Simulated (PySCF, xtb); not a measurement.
Al(Cl)(OMe)(SeH) (CH₄AlClOSe), SMILES [O]([Al]([Cl])[SeH])C. The values are those of a single conformer.

Harmonic wavenumbers (cm⁻¹) from GFN2-xTB (xtb) at its own minimum, in rising order: 4, 77, 102, 134, 164, 191, 254, 316, 491, 566, 705, 1137, 1139, 1216, 1416, 1476, 1477, 2032, 2965, 2969, 2977.

Problem. What does ωB97X-D3(BJ)/def2-SVP run with PySCF 2.14.0 give at its own minimum? (The exact figures need the calculation; the answer reports its results.)

Solution. 71, 76, 85, 111, 214, 223, 236, 359, 567, 633, 777, 1193, 1197, 1269, 1487, 1490, 1493, 2500, 3032, 3119, 3130. Paired by order, the mean absolute difference is 75 cm⁻¹ and the zero-point energies are 31.2 and 33.3 kcal/mol.
